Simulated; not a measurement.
Reactions of `OB(O)O`.

Calculated with an electronic-structure code (gas phase, PBE0-D4/def2-TZVP geometries, no zero-point term in ΔE). CBS: MP2 limit from def2 TZ/QZ plus the TZ coupled-cluster correction, frozen cores. Small cases extrapolate CCSD(T) itself. Functionals use def2-TZVPP. B3LYP here is the variant with VWN-RPA as its local correlation; programs differ in this. def2 core potentials past Kr. For Ge, Te outer-core shells are correlated without core-valence functions, which leaves a few kJ/mol of doubt a bond. Scalar relativity is left out up to krypton. One conformer a species, not always the lowest.

```json
{"reaction": "`OB(O)O` + `COC[SiH2]F` → `OB(O)[SiH2]F` + `COCO`", "PBE-D4 (kcal/mol)": "39.3", "ωB97M-V (kcal/mol)": "43.7", "HF/CBS(def2) (kcal/mol)": "45.3", "B3LYP-D4 (kcal/mol)": "42.5"}
{"reaction": "`OB(O)O` + `[F][Ge]([F])([F])[Cl]` → `OB(O)Cl` + `[OH][Ge]([F])([F])[F]`", "PBE-D4 (kcal/mol)": "15.2", "ωB97M-V (kcal/mol)": "15.8", "HF/CBS(def2) (kcal/mol)": "17.2", "B3LYP-D4 (kcal/mol)": "16.2"}
{"reaction": "`OB(O)O` + `C[SiH2]O` → `C[SiH2]OB(O)O` + H₂O", "PBE-D4 (kcal/mol)": "-0.9", "ωB97M-V (kcal/mol)": "-1.4", "HF/CBS(def2) (kcal/mol)": "-1.1", "B3LYP-D4 (kcal/mol)": "-1.9"}
{"reaction": "`OB(O)O` + `[SiH3][TeH]` → `OB(O)[Te][SiH3]` + H₂O", "PBE-D4 (kcal/mol)": "17.5", "ωB97M-V (kcal/mol)": "21.3", "HF/CBS(def2) (kcal/mol)": "28.8", "B3LYP-D4 (kcal/mol)": "21.0"}
{"reaction": "`OB(O)O` + `N[Si]F` → `NB(O)O` + `O[Si]F`", "PBE-D4 (kcal/mol)": "-0.4", "ωB97M-V (kcal/mol)": "-1.0", "HF/CBS(def2) (kcal/mol)": "0.2", "B3LYP-D4 (kcal/mol)": "-0.7"}
{"reaction": "`OB(O)O` + `O[SiH2]OC[SiH3]` → `OB(O)OC[SiH3]` + `O[SiH2]O`", "PBE-D4 (kcal/mol)": "1.8", "ωB97M-V (kcal/mol)": "1.6", "HF/CBS(def2) (kcal/mol)": "2.2", "B3LYP-D4 (kcal/mol)": "2.2"}
{"reaction": "`OB(O)O` + `C=CCO` → `C=CCOB(O)O` + H₂O", "PBE-D4 (kcal/mol)": "1.4", "ωB97M-V (kcal/mol)": "0.9", "HF/CBS(def2) (kcal/mol)": "1.7", "B3LYP-D4 (kcal/mol)": "0.7"}
{"reaction": "`OB(O)O` + H₂ → `OBO` + H₂O", "PBE-D4 (kcal/mol)": "23.6", "ωB97M-V (kcal/mol)": "24.8", "HF/CBS(def2) (kcal/mol)": "24.1", "B3LYP-D4 (kcal/mol)": "24.6"}
{"reaction": "`OB(O)O` + `CSS` → `CSSB(O)O` + H₂O", "PBE-D4 (kcal/mol)": "10.6", "ωB97M-V (kcal/mol)": "14.0", "HF/CBS(def2) (kcal/mol)": "21.6", "B3LYP-D4 (kcal/mol)": "13.7"}
{"reaction": "`OB(O)O` + `COB(O)C(C)C` → `CC(C)B(O)O` + `COB(O)O`", "PBE-D4 (kcal/mol)": "-0.6", "ωB97M-V (kcal/mol)": "-0.8", "HF/CBS(def2) (kcal/mol)": "-1.5", "B3LYP-D4 (kcal/mol)": "-0.5"}
```

Question: Give the CCSD(T)/CBS values in the same order. (Estimate.)

Answer: the program gave: 43.5, 15.1, -2.4, 18.9, -0.5, 1.4, -0.1, 24.1, 12.6, -0.7 kcal/mol.

Largest T1 diagnostic: 0.015, for `O[Si]F`.

Extrapolated directly: `OB(O)O` + `N[Si]F` → `NB(O)O` + `O[Si]F`; `OB(O)O` + H₂ → `OBO` + H₂O.

Wall times of runs on species here (2 to 18 atoms): PBE0-D4/def2-TZVPP single point (27 runs), 0.05 to 10 s each on 2 to 4 threads, plus one NVIDIA H100 GPU for 5 of the runs; PBE-D4/def2-TZVPP single point (27 runs), 0.1 to 8.5 s each on 2 to 4 threads, plus one NVIDIA H100 GPU for 5 of the runs; B97M-V/def2-TZVPP single point (18 runs), 0.15 to 29 s each on 2 to 4 threads, plus one NVIDIA H100 GPU for one of the runs; wB97M-V/def2-TZVPP single point (27 runs), 0.15 to 30 s each on 2 to 4 threads, plus one NVIDIA H100 GPU for 5 of the runs; CCSD(T)/def2-TZVPP single point (27 runs), 0.1 s to 5.8 min each on 2 to 4 threads, plus one NVIDIA H100 GPU for 8 of the runs; PBE0-D4/def2-TZVP vibrational analysis (17 runs), 0.15 s to 4 min each on 2 to 4 threads. They ran on various AMD EPYC, Arm Neoverse and Intel Xeon processors (where recorded). Some hosts and some GPUs were shared, and the program was a development build.
